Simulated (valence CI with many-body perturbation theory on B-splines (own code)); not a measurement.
## E1 transitions of Rg²⁹⁺

Calculated by valence CI with perturbative core correlation (CI+MBPT): four valence electrons over a frozen Dirac-Fock core [Xe] 4f14 5d10, radial functions for each j: 8 s, 8 p, 9 d, 9 f, 6 g, 3 h, 2 i, with the one-electron correlation potential Σ1 (screened to all orders), the two-electron term Σ2, the three-electron term Σ3, Breit, model QED; selected single and double excitations, second order for the rest, scaled by the run's own slope (own B-spline code, finite nucleus).

The last digits are not significant, and no measured levels were compared; by estimate large intervals hold to a few tenths of a per cent, small ones and those within an open d or f shell to about a per cent. Core correlation moves these levels by up to 21000 cm⁻¹, and in measured spectra 5 to 20 % of such shifts remained as error; rates that hang on mixing are uncertain with them. The start configuration was taken from a lighter ion of the sequence.

Lines 1 to 50 of 189 in falling wavelength, among levels below 151960 cm⁻¹, chosen from the strongest by gf and those to the six lowest levels. Wavelengths and rates use the calculated energies. Electric multipoles are in the length gauge, E1 and E2 with the static RPA response of the core. Weak lines are less certain than strong ones. Lines between different terms over intervals too small for the method are left out, as are lines whose strength nearly cancels. Where a level lies close to another of its J and parity, the split of strength between their lines is uncertain. The highest levels of a list are the least certain.

Levels are named by their leading jj configuration (3d3/2^4 stands for four electrons in 3d with j = 3/2), which in mixed levels can hold well under half, so a name can repeat and another be missing. Letters in brackets count levels of one name in rising energy.

| λ vac (nm) | Upper | Lower | A (s⁻¹) | S (a.u.) |
| --- | --- | --- | --- | --- |
| 1958 | (5f5/2^3 5f7/2) J=2 [c] | (5f5/2^2 5f7/2 6s) J=3 [a] | 7.80e+00 | 1.44e-04 |
| 1859 | (5f5/2^3 6s) J=1 | (5f5/2^4) J=0 | 7.51e-01 | 7.14e-06 |
| 1608 | (5f5/2^2 5f7/2 6s) J=4 [b] | (5f5/2^3 5f7/2) J=3 [c] | 2.48e+01 | 4.58e-04 |
| 1559 | (5f5/2^2 5f7/2 6s) J=5 [b] | (5f5/2^3 5f7/2) J=4 [c] | 1.06e+01 | 2.17e-04 |
| 1447 | (5f5/2^2 5f7/2^2) J=2 [b] | (5f5/2^2 5f7/2 6s) J=2 [b] | 2.02e+01 | 1.51e-04 |
| 1169 | (5f5/2^2 5f7/2 6s) J=3 [b] | (5f5/2^3 5f7/2) J=3 [c] | 1.74e+01 | 9.60e-05 |
| 1149 | (5f5/2^3 5f7/2) J=5 [c] | (5f5/2^2 5f7/2 6s) J=4 [a] | 1.62e+01 | 1.33e-04 |
| 1073 | (5f5/2^2 5f7/2 6s) J=3 [b] | (5f5/2^3 5f7/2) J=2 [c] | 2.11e+01 | 9.02e-05 |
| 982.0 | (5f5/2^2 5f7/2 6s) J=4 [c] | (5f5/2^3 5f7/2) J=3 [c] | 3.46e+01 | 1.45e-04 |
| 964.2 | (5f5/2^2 5f7/2 6s) J=6 [b] | (5f5/2^3 5f7/2) J=6 [b] | 1.81e+01 | 1.04e-04 |
| 925.4 | (5f5/2^2 5f7/2 6s) J=2 [a] | (5f5/2^3 5f7/2) J=1 [b] | 4.16e+01 | 8.13e-05 |
| 855.7 | (5f5/2^3 5f7/2) J=5 [a] | (5f5/2^3 6s) J=4 | 5.98e-03 | 2.03e-08 |
| 822.3 | (5f5/2^3 5f7/2) J=4 [a] | (5f5/2^3 6s) J=5 | 3.70e+00 | 9.14e-06 |
| 644.7 | (5f5/2^2 5f7/2 6s) J=3 [c] | (5f5/2^3 5f7/2) J=3 [c] | 1.40e+02 | 1.29e-04 |
| 599.7 | (5f5/2^2 5f7/2 6s) J=7 [b] | (5f5/2^2 5f7/2^2) J=8 [a] | 1.29e+02 | 2.06e-04 |
| 593.3 | (5f5/2^3 5f7/2) J=6 [b] | (5f5/2^2 5f7/2 6s) J=5 [a] | 3.06e+02 | 4.10e-04 |
| 576.1 | (5f5/2^3 6s) J=2 [b] | (5f5/2^3 5f7/2) J=1 [a] | 1.18e+02 | 5.58e-05 |
| 571.9 | (5f5/2^2 5f7/2 6s) J=6 [b] | (5f5/2^2 5f7/2^2) J=6 [a] | 4.17e+01 | 5.00e-05 |
| 561.6 | (5f5/2^2 5f7/2^2) J=6 [b] | (5f5/2^2 5f7/2 6s) J=6 [b] | 1.65e+02 | 1.88e-04 |
| 559.1 | (5f5/2^3 5f7/2) J=6 [a] | (5f5/2^3 6s) J=5 | 1.66e+00 | 1.86e-06 |
| 553.1 | (5f5/2^2 5f7/2 6s) J=3 [d] | (5f5/2^2 5f7/2^2) J=3 | 6.00e+02 | 3.51e-04 |
| 525.2 | (5f5/2^2 5f7/2 6s) J=2 [c] | (5f5/2^3 5f7/2) J=3 [c] | 2.02e+02 | 7.23e-05 |
| 518.1 | (5f5/2^3 5f7/2) J=6 [b] | (5f5/2^2 5f7/2 6s) J=6 [a] | 1.57e+02 | 1.40e-04 |
| 505.1 | (5f5/2^2 5f7/2 6s) J=2 [c] | (5f5/2^3 5f7/2) J=2 [c] | 2.62e+02 | 8.33e-05 |
| 501.9 | (5f5/2^2 5f7/2 6s) J=3 [a] | (5f5/2^3 5f7/2) J=4 [b] | 1.77e+02 | 7.72e-05 |
| 496.8 | (5f5/2^2 5f7/2 6s) J=3 [d] | (5f5/2^2 5f7/2^2) J=4 [a] | 2.59e+02 | 1.10e-04 |
| 496.3 | (5f5/2^2 5f7/2^2) J=2 [b] | (5f5/2^2 5f7/2 6s) J=2 [a] | 1.95e+02 | 5.87e-05 |
| 475.2 | (5f5/2^2 5f7/2^2) J=2 [c] | (5f5/2^2 5f7/2 6s) J=3 [a] | 2.83e+02 | 7.48e-05 |
| 470.8 | (5f5/2^2 5f7/2 6s) J=5 [b] | (5f5/2^3 5f7/2) J=4 [b] | 9.38e+01 | 5.32e-05 |
| 451.4 | (5f5/2^2 5f7/2 6s) J=7 [b] | (5f5/2^2 5f7/2^2) J=7 | 6.76e+01 | 4.60e-05 |
| 410.6 | (5f5/2^3 5f7/2) J=4 [a] | (5f5/2^3 6s) J=4 | 8.15e+01 | 2.51e-05 |
| 406.2 | (5f5/2^2 5f7/2 6s) J=6 [c] | (5f5/2^3 5f7/2) J=5 [c] | 6.77e+02 | 2.91e-04 |
| 403.9 | (5f5/2^2 5f7/2 6s) J=7 [b] | (5f5/2^3 5f7/2) J=6 [b] | 1.24e+02 | 6.07e-05 |
| 398.5 | (5f5/2^2 5f7/2 6s) J=5 [c] | (5f5/2^3 5f7/2) J=5 [c] | 8.45e+01 | 2.90e-05 |
| 391.2 | (5f5/2^2 5f7/2 6s) J=5 [c] | (5f5/2^2 6s^2) J=4 | 5.02e+02 | 1.63e-04 |
| 386.7 | (5f5/2^2 5f7/2 6s) J=4 [a] | (5f5/2^3 5f7/2) J=5 [b] | 9.18e+02 | 2.36e-04 |
| 379.3 | (5f5/2^2 5f7/2 6s) J=3 [d] | (5f5/2^3 5f7/2) J=3 [c] | 9.00e+02 | 1.70e-04 |
| 352.7 | (5f5/2^2 5f7/2 6s) J=6 [c] | (5f5/2^3 5f7/2) J=6 [b] | 1.91e+02 | 5.38e-05 |
| 346.9 | (5f5/2^2 5f7/2 6s) J=5 [c] | (5f5/2^3 5f7/2) J=6 [b] | 1.49e+03 | 3.38e-04 |
| 320.5 | (5f5/2^2 5f7/2^2) J=5 [b] | (5f5/2^2 5f7/2 6s) J=4 [a] | 2.00e+02 | 3.57e-05 |
| 316.2 | (5f5/2^2 5f7/2 6s) J=5 [b] | (5f5/2^3 5f7/2) J=5 [b] | 4.06e+02 | 6.97e-05 |
| 312.4 | (5f5/2^2 5f7/2 6s) J=4 [b] | (5f5/2^3 5f7/2) J=4 [b] | 2.26e+03 | 3.07e-04 |
| 294.2 | (5f5/2^3 5f7/2) J=2 [c] | (5f5/2^3 6s) J=3 | 5.06e+02 | 3.18e-05 |
| 292.8 | (5f5/2^3 5f7/2) J=3 [a] | (5f5/2^3 6s) J=4 | 6.91e-01 | 5.99e-08 |
| 291.1 | (5f5/2^2 5f7/2 6s) J=3 [b] | (5f5/2^3 5f7/2) J=4 [b] | 3.59e+02 | 3.06e-05 |
| 290.3 | (5f5/2^2 5f7/2 6s) J=5 [c] | (5f5/2^3 5f7/2) J=4 [c] | 1.13e+03 | 1.50e-04 |
| 288.3 | (5f5/2^2 5f7/2 6s) J=5 [a] | (5f5/2^3 5f7/2) J=6 [a] | 2.71e+02 | 3.53e-05 |
| 287.8 | (5f5/2^3 5f7/2) J=3 [c] | (5f5/2^3 6s) J=3 | 3.51e+02 | 2.89e-05 |
| 281.9 | (5f5/2^2 5f7/2 6s) J=6 [c] | (5f5/2^2 5f7/2^2) J=6 [a] | 5.32e+02 | 7.66e-05 |
| 278.2 | (5f5/2^2 5f7/2 6s) J=5 [c] | (5f5/2^2 5f7/2^2) J=6 [a] | 3.25e+02 | 3.80e-05 |

Cost: the run behind this needed 7.8 min (wall time) on one thread of Intel Xeon at 2.3 GHz. The host was shared with other jobs.
